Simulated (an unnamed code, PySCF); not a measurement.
Breaking the Si2–N1 bond in H5NSi (SMILES N[SiH3]) (multiplicity 1 held, fragments rigid). Energies count from the point at 1.724 Å.
Geometry at that point (charge 0, multiplicity 1):
```xyz
7

N      1.140    -0.079    -0.110
Si    -0.573     0.047     0.030
H      1.737     0.601     0.333
H      1.582    -0.985    -0.128
H     -1.141    -0.286     1.366
H     -0.952     1.446    -0.273
H     -1.179    -0.882    -0.951
```

```json
[
 {"level": "R-HF/3-21G", "energy at R = 5.516 Å (kcal/mol)": "208.91"},
 {"level": "R-HF/6-31G*", "energy at R = 5.516 Å (kcal/mol)": "204.25"},
 {"level": "U-HF/6-31G*", "energy at R = 5.516 Å (kcal/mol)": "76.30"},
 {"level": "R-HF/cc-pV(T+d)Z", "energy at R = 5.516 Å (kcal/mol)": "204.83"},
 {"level": "U-HF/cc-pV(T+d)Z", "energy at R = 5.516 Å (kcal/mol)": "78.88"},
 {"level": "R-PBE/cc-pV(T+d)Z", "energy at R = 5.516 Å (kcal/mol)": "130.55"},
 {"level": "U-PBE/cc-pV(T+d)Z", "energy at R = 5.516 Å (kcal/mol)": "105.19"},
 {"level": "R-r2SCAN/cc-pV(T+d)Z", "energy at R = 5.516 Å (kcal/mol)": "141.64"},
 {"level": "U-r2SCAN/cc-pV(T+d)Z", "energy at R = 5.516 Å (kcal/mol)": "102.24"},
 {"level": "R-B3LYP/cc-pV(T+d)Z", "energy at R = 5.516 Å (kcal/mol)": "144.87"},
 {"level": "U-B3LYP/cc-pV(T+d)Z", "energy at R = 5.516 Å (kcal/mol)": "103.27"},
 {"level": "R-wB97X-V/cc-pV(T+d)Z", "energy at R = 5.516 Å (kcal/mol)": "184.08"},
 {"level": "U-wB97X-V/cc-pV(T+d)Z", "energy at R = 5.516 Å (kcal/mol)": "109.49"},
 {"level": "R-MP2/6-31G*", "energy at R = 5.516 Å (kcal/mol)": "90.95"},
 {"level": "R-MP2/cc-pV(T+d)Z", "energy at R = 5.516 Å (kcal/mol)": "100.12"},
 {"level": "U-MP2/cc-pV(T+d)Z", "energy at R = 5.516 Å (kcal/mol)": "111.68"},
 {"level": "R-SCS-MP2/cc-pV(T+d)Z", "energy at R = 5.516 Å (kcal/mol)": "83.13"},
 {"level": "U-SCS-MP2/cc-pV(T+d)Z", "energy at R = 5.516 Å (kcal/mol)": "109.86"},
 {"level": "U-CCSD/cc-pV(T+d)Z", "energy at R = 5.516 Å (kcal/mol)": "103.79"},
 {"level": "R-CCSD(T)/cc-pV(T+d)Z", "energy at R = 5.516 Å (kcal/mol)": "92.35"},
 {"level": "U-CCSD(T)/cc-pV(T+d)Z", "energy at R = 5.516 Å (kcal/mol)": "105.84"},
 {"level": "CASSCF(2,2)/cc-pV(T+d)Z", "energy at R = 5.516 Å (kcal/mol)": "91.82"},
 {"level": "SC-NEVPT2 on CASSCF(2,2)/cc-pV(T+d)Z", "energy at R = 5.516 Å (kcal/mol)": "108.68"},
 {"level": "FIC-NEVPT4(SD) on CASSCF(2,2)/cc-pV(T+d)Z", "energy at R = 5.516 Å (kcal/mol)": "104.76"},
 {"level": "FIC-MRCISD on CASSCF(2,2)/cc-pV(T+d)Z", "energy at R = 5.516 Å (kcal/mol)": "104.14"},
 {"level": "FIC-MRCISD+Q on CASSCF(2,2)/cc-pV(T+d)Z", "energy at R = 5.516 Å (kcal/mol)": "104.93"}
]
```

The rows run from 76.30 (U-HF/6-31G*) to 208.91 kcal/mol (R-HF/3-21G). In cc-pV(T+d)Z the value moves R-HF 204.83, R-MP2 100.12, R-CCSD(T) 92.35, a shift of -112.48 from R-HF to R-CCSD(T). At so long a bond restricted coupled cluster, like restricted MP2, breaks down, so the R-CCSD(T) value, well below FIC-MRCISD+Q (104.93) and U-CCSD(T) (105.84), is a failure of the method and not the bond's true energy. The 4 U-functionals in cc-pV(T+d)Z without D3 or D4 span 7.25, from U-r2SCAN to U-wB97X-V.

R- and RO- levels are restricted; in cc, def2 and unpolarised 6-31G sets they are followed outwards from rest. U- levels take the lowest unrestricted solution at each point, which mixes spins at long bonds. Active spaces are followed from a long bond inwards. Levels need not reach the same state.

Correlated levels freeze the cores. Rows in 3-21G, 6-31G* carry no dispersion term and start afresh at each structure (6-31G* with six Cartesian d functions). MP2/6-31G* freezes PySCF's default core.

Doubts at one or more of the structures used: a restricted determinant that unrestricted orbitals would lower (R-HF/3-21G, R-HF/6-31G*, R-HF/cc-pV(T+d)Z, R-PBE/cc-pV(T+d)Z, R-r2SCAN/cc-pV(T+d)Z, R-B3LYP/cc-pV(T+d)Z, R-wB97X-V/cc-pV(T+d)Z, R-MP2/6-31G*, R-MP2/cc-pV(T+d)Z, R-SCS-MP2/cc-pV(T+d)Z, R-CCSD(T)/cc-pV(T+d)Z); a spin-contaminated determinant (U-HF/6-31G*, U-HF/cc-pV(T+d)Z, U-PBE/cc-pV(T+d)Z, U-r2SCAN/cc-pV(T+d)Z, U-B3LYP/cc-pV(T+d)Z, U-wB97X-V/cc-pV(T+d)Z, U-MP2/cc-pV(T+d)Z, U-SCS-MP2/cc-pV(T+d)Z, U-CCSD/cc-pV(T+d)Z, U-CCSD(T)/cc-pV(T+d)Z); other coupled-cluster roots lie near (R-CCSD(T)/cc-pV(T+d)Z).

Programs: unnamed code; PySCF for 3-21G rows, 6-31G* rows. Values without a source in brackets are computed.
